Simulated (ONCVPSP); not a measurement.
# Building the ONCV potential for Np (LDA (Perdew-Wang 92), scalar-relativistic).

| Property | Result |
| --- | --- |
| Element | Np (Z = 93) |
| Generator | ONCVPSP 4.0.1 |
| Type | optimised norm-conserving Vanderbilt (ONCV) |
| Functional | LDA (Perdew-Wang 92) |
| Relativity | scalar-relativistic |
| Frozen core | [Xe] 4f14 5d10 6s2 |
| Valence charge | 13 |
| Reference configuration | 5f4 6p6 6d1 7s2 |
| Partial waves | 7s: rc 3.25 bohr, ncon 4, nbas 7, qcut 2.5 1/bohr, 2 projectors, debl 1.6 Ha; 6p: rc 2.05 bohr, ncon 4, nbas 8, qcut 4.2 1/bohr, 2 projectors, debl 1.5 Ha; 6d: rc 3.55 bohr, ncon 4, nbas 9, qcut 4.4 1/bohr, 3 projectors, debl 2.3 Ha; 5f: rc 1.10 bohr, ncon 4, nbas 7, qcut 8.7 1/bohr, local |
| Local potential | the f channel |
| Core correction | Teter function, fcfact 4.75, rcfact 1.75 |

All-electron outer shells of the reference configuration (LDA (PZ), scalar-relativistic, ld1.x):

| shell | level (eV) | outermost node (bohr) | outermost maximum (bohr) |
| --- | --- | --- | --- |
| 6s | -50.18 | 0.76 | 1.31 |
| 6p | -24.13 | 0.87 | 1.58 |
| 7s | -4.48 | 1.71 | 3.38 |
| 5f | -4.41 | 0.43 | 1.02 |
| 6d | -2.42 | 1.05 | 2.38 |

Task: Is a potential produced?

Result: No. ONCVPSP 4.0.1 stopped with "ERROR pspot: first pseudo wave function has node, program will stop": the optimised pseudo-wave of the first projector has a node, so the radial equation cannot be inverted for a potential. It happened in the s channel.

Run time: the ONCVPSP run behind this lasted 0.55 s of wall time on one thread (processor not recorded).
